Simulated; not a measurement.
Values are calculated unless marked as measured or tabulated.
Correlation energies from several functionals, in hartree. Species: H 1s1; Cd2+ [Kr] 4d10. Code: a radial shooting solver on a logarithmic mesh with Libxc functionals. Model: non-relativistic Kohn-Sham, LDA (Slater exchange, Perdew-Wang correlation), spin-polarised, spherical densities, point nucleus. Every spin shell is full or empty, so the densities are truly spherical. Functionals are evaluated on that one density, not self-consistently.

functional           H     Cd2+
PW92         -0.021698  -4.4717
VWN5         -0.021658  -4.4915
PZ           -0.021838  -4.4694
Wigner               0  -2.4777
PBE         -0.0057148  -2.4898
PBEsol      -0.0076615  -2.8151
LYP                  0  -2.3670
P86         -0.0026280  -2.8137
PW91        -0.0063152  -2.6906
AM05         -0.018959  -4.1657
OP (B88)             0  -2.3094
TPSS                 0  -2.4915

Of two timed runs behind this, the shorter took 0.1 s of wall time and the longer 0.3 s, on one thread (processor not recorded).
